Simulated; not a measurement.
Species: Mc. Configuration: [Rn] 5f14 6d10 7s2 7p3 (a chosen configuration; the ground configuration is not known). Calculated with a radial shooting solver on a logarithmic mesh with Libxc functionals: non-relativistic Kohn-Sham, PBE, spin-polarised, spherical densities, point nucleus; open shells are filled with parallel spins first (spin-orbit coupling, left out, can overturn this in heavy ions); relativity is left out, which matters for an element this heavy.

Unscreened Slater integrals over Kohn-Sham orbitals (hartree). They are taken over the spin-up orbitals.

integral,value
"F0(7p,7p)",0.27046
"F2(7p,7p)",0.14742
"F0(7p,7s)",0.29486
"G1(7p,7s)",0.19479
"F0(7p,6d)",0.33581
"F2(7p,6d)",0.098741
"G1(7p,6d)",0.029801
"G3(7p,6d)",0.026727
"F0(7p,6p)",0.34181
"F2(7p,6p)",0.078357
"G0(7p,6p)",0.011136
"G2(7p,6p)",0.015680
"F0(7s,7s)",0.32945
"F0(7s,6d)",0.39736
"G2(7s,6d)",0.055376
"F0(7s,6p)",0.40744
"G1(7s,6p)",0.024083
"F0(6d,6d)",0.63273
"F2(6d,6d)",0.34114
"F4(6d,6d)",0.23157
"F0(6d,6p)",0.69040
"F2(6d,6p)",0.36448
"G1(6d,6p)",0.44788
"G3(6d,6p)",0.28337
"F0(6p,6p)",0.77145
"F2(6p,6p)",0.42512

Derived for the open shells (J is the average intra-shell exchange parameter used in DFT+U). 7p: J = F2/5 = 0.02948 hartree.

Time and hardware: the calculation behind this took 0.54 s (wall time) on one thread (processor not recorded).
